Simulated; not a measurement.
All-electron atom: Ho4+ in [Kr] 4d10 4f9 5s1 5p6 6p1 (not the ground configuration).

Calculated with a radial shooting solver on a logarithmic mesh with Libxc functionals: scalar-relativistic Kohn-Sham, revPBE, spin-polarised, spherical densities, finite nucleus; open shells are filled with parallel spins first (spin-orbit coupling, left out, can overturn this in heavy ions); Fermi nuclear charge, rms radius 5.2022 fm.

Energy parts (hartree):
| part | energy |
|---|---|
| total | -12609.7840 |
| kinetic | 13635.3292 |
| electron-nucleus | -30757.5476 |
| Hartree | 4780.8954 |
| exchange-correlation | -268.4611 |

Orbitals (lengths in bohr, moments of r in powers of bohr; <r^-3> diverges for s and p1/2; r(max) is where P^2 peaks):
| orbital | occ. | eigenvalue (hartree) | r(max) | <r^-3> |
|---|---|---|---|---|
| 1s up | 1 | -2041.505 | 0.01312 | - |
| 1s down | 1 | -2041.500 | 0.01312 | - |
| 2s up | 1 | -343.4485 | 0.07462 | - |
| 2s down | 1 | -343.4435 | 0.07462 | - |
| 2p up | 3 | -304.5430 | 0.06061 | 13540 |
| 2p down | 3 | -304.5382 | 0.06061 | 13540 |
| 3s up | 1 | -78.61406 | 0.2113 | - |
| 3s down | 1 | -78.52592 | 0.2112 | - |
| 3p up | 3 | -66.72262 | 0.2078 | 2897 |
| 3p down | 3 | -66.63443 | 0.2077 | 2903 |
| 3d up | 5 | -51.62152 | 0.1697 | 386.1 |
| 3d down | 5 | -51.55367 | 0.1696 | 386.9 |
| 4s up | 1 | -17.49311 | 0.4834 | - |
| 4s down | 1 | -17.30662 | 0.4834 | - |
| 4p up | 3 | -13.56761 | 0.5049 | 657.0 |
| 4p down | 3 | -13.38315 | 0.5049 | 655.6 |
| 4d up | 5 | -8.26104 | 0.5216 | 73.99 |
| 4d down | 5 | -8.07639 | 0.5216 | 73.79 |
| 4f up | 7 | -2.43549 | 0.5134 | 11.31 |
| 4f down | 2 | -2.25418 | 0.5147 | 11.16 |
| 5s up | 1 | -3.89977 | 1.102 | - |
| 5s down | 0 | -3.76938 | 1.110 | - |
| 5p up | 3 | -2.87733 | 1.230 | 105.7 |
| 5p down | 3 | -2.77168 | 1.244 | 100.5 |
| 5d up | 0 | -1.60705 | 1.539 | 7.994 |
| 5d down | 0 | -1.53979 | 1.568 | 7.435 |
| 5f up | 0 | -0.71156 | 2.973 | 0.5308 |
| 6s up | 0 | -1.35407 | 2.525 | - |
| 6s down | 0 | -1.30169 | 2.543 | - |
| 6p up | 1 | -1.08778 | 2.928 | 21.61 |
| 6p down | 0 | -1.03054 | 2.922 | 22.37 |
| 7p up | 0 | -0.57650 | 5.529 | 8.714 |

The highest occupied level is 6p up at -29.600 eV. The configuration is held as typed, so some empty levels lie below it. The spin density at the nucleus is 438.6 e/bohr^3 (1s 1.3, 2s -0.5, 3s -16.8, 4s 4.8, 5s 449.9). Summed over all electrons, <r^2> = 38.67 bohr^2, which gives a Langevin (diamagnetic) susceptibility term of -30.6 x 10^-6 cm^3/mol. Spin moment in Bohr magnetons: 7. The density falls to 0.001 e/bohr^3 at r = 4.08 bohr.

Run time: the run behind this needed 0.29 s of wall time on one thread of Arm Neoverse V2. The host was shared, so the time is rough.
